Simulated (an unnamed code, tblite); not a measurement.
Cost and result up the ladder for BMe2(OEt) (C4H11BO) (17 atoms). Total charge 0; singlet. Geometry: r2SCAN-D4/def2-SVP.

```xyz
17

B     0.7461   -0.5606   -0.2519
C     1.3016   -1.8379   -0.9866
H     2.4035   -1.7990   -1.0539
H     0.8888   -1.9734   -1.9972
H     1.0792   -2.7432   -0.3927
C     1.2615   -0.1295    1.1839
H     0.4401    0.0950    1.8863
H     1.8615    0.7974    1.1130
H     1.9050   -0.8937    1.6458
O    -0.1891    0.1656   -0.9298
C    -0.8211    1.3292   -0.4149
C    -2.1787    0.9904    0.1681
H    -0.1826    1.8214    0.3402
H    -0.9329    2.0311   -1.2586
H    -2.6974    1.9028    0.5017
H    -2.8055    0.4898   -0.5857
H    -2.0800    0.3147    1.0323
```

The unnamed code on 4 threads of Arm Neoverse V2 on a shared host; xTB runs through tblite. Times are rough, summed over both states, and most runs start from the orbitals of an earlier one. ωB97X-V/def2-TZVP serves as the yardstick here, not as an exact answer. The other state is a doublet.

The xTB rows come from tblite.

Run but left out: HF/def2-SVP, MP2/def2-SVP (charge +1 doublet: a determinant that CCSD turns far, T1 0.057).

Raw xTB energies of ions are shifted by several eV.

```
            level  functions  wall time  vertical IE (eV)  difference from ωB97X-V/def2-TZVP (eV)
         GFN2-xTB         35          -             13.54                                    3.28
         GFN1-xTB         46          -             14.83                                    4.57
 PBE-D4/def2-TZVP        252      7.7 s              9.57                                   -0.69
PBE0-D4/def2-TZVP        252       13 s             10.00                                   -0.26
ωB97X-V/def2-TZVP        252       56 s             10.26                                    0.00
```
